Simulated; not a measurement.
Results of a calculation; reference values are marked as such.
Correlation energies from several functionals, in hartree. Species: Bk4+ [Rn] 5f7; Mn2+ [Ar] 3d5; Cr [Ar] 3d5 4s1; Re [Xe] 4f14 5d5 6s2; Mc [Rn] 5f14 6d10 7s2 7p3. Code: a radial shooting solver on a logarithmic mesh with Libxc functionals. Model: non-relativistic Kohn-Sham, r2SCAN, spin-polarised, spherical densities, point nucleus; meta-GGA in the generalised Kohn-Sham scheme. Every spin shell is full or empty, so the densities are truly spherical. Functionals are evaluated on that one density, not self-consistently.

functional     Bk4+     Mn2+        Cr       Re       Mc
PW92        -10.084  -1.9773   -1.9384  -7.6665  -12.517
VWN5        -10.124  -1.9874   -1.9482  -7.6988  -12.565
PBE         -6.0089  -1.0075  -0.98538  -4.4760  -7.6202
PBEsol      -6.6998  -1.1591   -1.1373  -5.0207  -8.4614
LYP         -5.1588  -1.0337   -1.0087  -3.9900  -6.3898
PW91        -6.4398  -1.1003   -1.0755  -4.8074  -8.1384
AM05        -9.5445  -1.8149   -1.7768  -7.2150  -11.885
SCAN        -6.0527  -1.0018  -0.99218  -4.5350  -7.6641
r2SCAN      -6.0621  -1.0084   -1.0006  -4.5516  -7.6660
B95         -7.5372  -1.1928   -1.1552  -5.5403  -9.5387

Timing: 5 timed runs behind this took 0.24 to 0.53 s of wall time each (median 0.44 s), on one thread (processor not recorded).
